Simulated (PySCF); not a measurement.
The group X on cyclopropyl-X is varied. Gas-phase values, no solvent. One relaxed conformer stands for each flexible species; it need not be the lowest. Strings in code marks are SMILES.

The numbers are results of B3LYP-D3(BJ)/def2-TZVP (PySCF), not measurements. B3LYP has the VWN-RPA correlation part, as in Gaussian. Excitations are Tamm–Dancoff values on a coarser integration grid. The basis has no diffuse functions, so Rydberg states are missing or too high.

```tsv
species	HOMO (eV)	HOMO–LUMO gap (eV)	S1 excitation (TDA) (eV)	brightest of the four lowest singlets (TDA) (eV)	S1 oscillator strength
X = methoxy (`COC1CC1` (C–O–C–C torsion 83°))	-6.97	8.16	7.14	–	0.027
X = amino (`NC1CC1`)	-6.65	7.61	6.43	7.49	0.015
X = silyl (`[SiH3]C1CC1`)	-8.07	8.72	7.75	–	0.001
X = methylthio (`C1C(SC)C1` (C–S–C–C torsion 76°))	-6.05	6.69	5.42	–	0.001
X = vinyl (`C=CC1CC1` (C–C–C–C torsion 145°))	-6.64	6.81	6.98	7.02	0.001
X = methylamino	-6.24	7.31	6.19	7.29	0.012
X = thioformyl (`S=CC1CC1` (S–C–C–C torsion 147°))	-6.04	3.94	2.55	5.60	0.000
X = AlH2 (`[AlH2][CH]1CC1`)	-7.42	5.96	4.89	5.93	0.001
```
